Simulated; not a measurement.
Reactions of BH$_{7}$SeSi$_{2}$ (`B[Se][SiH2][SiH3]`).

Calculated with an electronic-structure code (gas phase, PBE0-D4/def2-TZVP geometries, no zero-point term in ΔE). CCSD(T)/CBS is the MP2 limit (def2-TZVPP, def2-QZVPP) plus CCSD(T) − MP2 in def2-TZVPP, frozen cores. This one scheme is used for every species. For Ge, Se outer-core shells are correlated without core-valence functions, which leaves a few kJ/mol of doubt a bond. Scalar relativity is left out up to krypton. Each species was taken in one conformer, which may not be the lowest.

```tsv
reaction	CCSD(T)/CBS(def2) (kcal/mol)
`B[Se][SiH2][SiH3]` + `[CH3][AlH][SH]` → `B[Se][CH2][AlH][SH]` + `[SiH3][SiH3]`	20.1
`B[Se][SiH2][SiH3]` + `C[SiH3]` → `B[Se][SiH2]C` + `[SiH3][SiH3]`	-0.8
`B[Se][SiH2][SiH3]` + `OBCl` → `[SiH3][SiH2]OBCl` + `B[SeH]`	-3.5
`B[Se][SiH2][SiH3]` + `CCCO` → `BOCCC` + `[SiH3][SiH2][SeH]`	-14.5
`B[Se][SiH2][SiH3]` + `C=CCN` → `BNCC=C` + `[SiH3][SiH2][SeH]`	?
`B[Se][SiH2][SiH3]` + `[CH3][GeH]([NH2])[F]` → `B[NH][GeH]([CH3])[F]` + `[SiH3][SiH2][SeH]`	-11.6
`B[Se][SiH2][SiH3]` + `NB(O)Cl` → `BOB(N)Cl` + `[SiH3][SiH2][SeH]`	-6.9
`B[Se][SiH2][SiH3]` + H₂O → `O[SiH2][SiH3]` + `B[SeH]`	-3.1
`B[Se][SiH2][SiH3]` + `[GeH3][SiH2][GeH3]` → `[SiH3][SiH2][GeH2][SiH2][GeH3]` + `B[SeH]`	?
`B[Se][SiH2][SiH3]` + `NCS` → `BNCS` + `[SiH3][SiH2][SeH]`	?
```

Task: Fill in the missing values. (Estimate.)

Result: Computed: `B[Se][SiH2][SiH3]` + `C=CCN` → `BNCC=C` + `[SiH3][SiH2][SeH]`: -17.2 kcal/mol; `B[Se][SiH2][SiH3]` + `[GeH3][SiH2][GeH3]` → `[SiH3][SiH2][GeH2][SiH2][GeH3]` + `B[SeH]`: +6.2 kcal/mol; `B[Se][SiH2][SiH3]` + `NCS` → `BNCS` + `[SiH3][SiH2][SeH]`: -16.0 kcal/mol.

Largest T1 diagnostic: 0.014, for `B[Se][CH2][AlH][SH]`.

Wall times of runs on species here (3 to 17 atoms): PBE0-D4/def2-TZVPP single point (24 runs), 0.2 to 7 s each on 2 to 4 threads, plus one NVIDIA H100 GPU for one of the runs; CCSD(T)/def2-QZVPP single point (4 runs), 1.4 s to 4.8 min each on 2 threads, plus one NVIDIA H100 GPU for one of the runs. They ran on various AMD EPYC, Arm Neoverse and Intel Xeon processors (where recorded). Some hosts and some GPUs were shared with other jobs. The program was a development build.
